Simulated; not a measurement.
Spin polarisation of the 5f4 shell in Np+. Start: [Rn] 5f(up 2, down 2) 6d(up 0.5, down 0.5) 7s(up 0.5, down 0.5); electrons of 5f are moved from spin down to spin up, other shells keep equal spins. All-electron calculation, scalar-relativistic Kohn-Sham, PBE, spin-polarised, spherical densities, point nucleus. Program: a radial shooting solver on a logarithmic mesh with Libxc functionals.

moment (Bohr magnetons)  E - E(0) (eV)  e(5f up) (eV)  e(5f down) (eV)  6d down minus up (eV)  7s down minus up (eV)  6p down minus up (eV)
0                                0.000        -10.417          -10.417                  0.000                  0.000                  0.000
1                               -0.137        -10.677          -10.131                  0.174                  0.088                  0.425
2                               -0.547        -10.910           -9.818                  0.348                  0.178                  0.852
3                               -1.230        -11.116           -9.477                  0.524                  0.268                  1.281
4                               -2.186        -11.292           -9.108                  0.702                  0.361                  1.714

At moment 4 the spin-polarisation energy is -2.186 eV and the 5f exchange splitting 2.185 eV, that is 0.546 eV per Bohr magneton; E = -I m^2/4 would give I = 0.547 eV.

Cost: 5 timed runs behind this needed 0.52 to 0.53 s of wall time each (median 0.53 s), on one thread (processor not recorded).
